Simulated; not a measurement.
Results at the PBE0-D4/def2-TZVP geometry: size of the dipole moment (ωB97M-V/def2-TZVPP) 1.82 D; HOMO–LUMO gap (PBE/def2-TZVPP) 5.38 eV; LUMO energy (PBE0/def2-TZVPP) 0.52 eV.

Each molecule was computed in one conformer, which needn't be the lowest.

Task: Which molecule gave them?
A. `C[N](C)[GeH]([OH])[N](C)C`
B. `[F][GeH]([Cl])[Br]`
C. `[CH3][GeH]([CH3])[SH]`
D. `N#[C][Ge]([Cl])([C]#N)[C]#N`

Result: C. The others give `C[N](C)[GeH]([OH])[N](C)C`: 1.49, 4.71, 0.73; `[F][GeH]([Cl])[Br]`: 1.77, 5.38, -1.41; `N#[C][Ge]([Cl])([C]#N)[C]#N`: 2.16, 5.41, -2.98.

Wall-clock times of runs on species here: PBE0-D4/def2-TZVP vibrational analysis (3 runs), 72 s to 3.9 min each. They ran on 4 threads of Arm Neoverse V2 or Intel Xeon 6975P-C. Shared hosts; development build.
